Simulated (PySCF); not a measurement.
## Relativistic effects on the NMR shieldings of SMILES [H][Mo-]1234(<-[N]#[O+])(<-[N]#[O+])<-[cH]5[cH]->1[cH]->2[cH-]->3[cH]->45, C₅H₆MoN₂O₂

Bonds: Mo1-C2, Mo1-C3, Mo1-C4, Mo1-C5, Mo1-C6, Mo1-N12, Mo1-N14, C2-C3, C2-C6, C3-C4, C4-C5, C5-C6, N12-O13, N14-O15. Mo1 carries H16; C2 carries H7; C3 carries H8; C4 carries H9; C5 carries H10; C6 carries H11.

[PySCF 2.14 with density-fitted X2C routines: GIAO shieldings; PBE0/pcSseg-1 (x2c-TZVPall-2c with s functions decontracted on Mo), no solvent, finite nuclei, structure from PBE0-D3(BJ)/def2-SVP]

Equivalent atoms are averaged.

Isotropic shieldings, scalar-relativistic X2C:
```
           atoms  σ (ppm)
             Mo1      930
         O13/O15   -419.6
         N12/N14   -317.9
  C2/C3/C4/C5/C6     84.7
H7/H8/H9/H10/H11    25.51
             H16    32.30
```

(1) Give the shieldings of the two-component calculation and the changes.

(2) How much does spin–orbit coupling lower the total energy, and what happens to the HOMO–LUMO gap?

Results:

(1) 
| atoms | place against the nearest atom past Zn | spin change | σ, full (ppm) |
| --- | --- | --- | --- |
| Mo1 | itself | +444 | 1374 |
| O13/O15 | 2 bonds away | +6.4 | -413.2 |
| N12/N14 | bonded | +7.3 | -310.6 |
| C2/C3/C4/C5/C6 | bonded | +0.5 | 85.2 |
| H7/H8/H9/H10/H11 | 2 bonds away | -0.08 | 25.43 |
| H16 | bonded | -0.34 | 31.96 |

Spin change: spin–orbit X2C less spin-free X2C; at a heavy nucleus it also holds the spin-dependent field terms, which shield all compounds of the element alike (a few ppm at F already). Among H and C the largest spin change is at C2/C3/C4/C5/C6 (bonded): shielded by 0.5 ppm, so its chemical shift falls against a spin-free estimate.

(2) With screened-nuclear spin–orbit coupling the energy falls by 7.2 eV, nearly all of it in the cores of the heavy atoms; the gap stays at 3.66 eV.

Of two timed runs behind this (inputs of 16 atoms), the shorter took 2.5 min of wall time and the longer 9.1 min, on one thread of Arm Neoverse V2. The hosts were shared with other jobs, which can slow a run.
